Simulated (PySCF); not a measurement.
Geometry (Å), X unknown:
| atom | x | y | z |
| --- | --- | --- | --- |
| X1 | -0.35 | -0.63 | -1.55 |
| N2 | -0.19 | -0.41 | 0.71 |
| C3 | 0.49 | 0.86 | 0.99 |
| H4 | 0.33 | -1.20 | 1.10 |
| H5 | -1.12 | -0.44 | 1.14 |
| H6 | 0.59 | 1.05 | 2.07 |
| H7 | 1.48 | 0.83 | 0.52 |
| H8 | -0.08 | 1.67 | 0.52 |
| F9 | 1.59 | -0.62 | -1.84 |
| F10 | -1.28 | 1.08 | -1.80 |
| F11 | -1.36 | -2.28 | -1.84 |

Total charge 0, multiplicity 1, PBE0-D3(BJ)/def2-SVP geometry.

GIAO shieldings of the other atoms, PBE0, x2c-TZVPall-2c with free s on X and pcSseg-1 elsewhere, two-component X2C with screened spin–orbit coupling, gas phase (PySCF).

```json
{"atoms": "F9/F10/F11", "spin-free (ppm)": "403.8", "with spin–orbit (ppm)": "405.1"}
{"atoms": "N2", "spin-free (ppm)": "230.6", "with spin–orbit (ppm)": "228.8"}
{"atoms": "C3", "spin-free (ppm)": "154.8", "with spin–orbit (ppm)": "155.4"}
{"atoms": "H4/H5", "spin-free (ppm)": "29.66", "with spin–orbit (ppm)": "29.69"}
{"atoms": "H6/H7/H8", "spin-free (ppm)": "28.36", "with spin–orbit (ppm)": "28.38"}
```

The difference holds spin–orbit coupling and the nuclei's own spin-dependent field terms, which count from fluorine on.

**Question.** What is X, and roughly what is its own shielding with spin–orbit coupling?

**Answer.** X is indium (In); σ = 4292 ppm at X1. The compound is In(NH2Me)F3, CH5F3InN.

Run times: of two timed runs behind this (inputs of 11 atoms), the shorter took 57 s of wall time and the longer 2.8 min, on one thread of Arm Neoverse V2. The hosts were shared, so the times are rough.
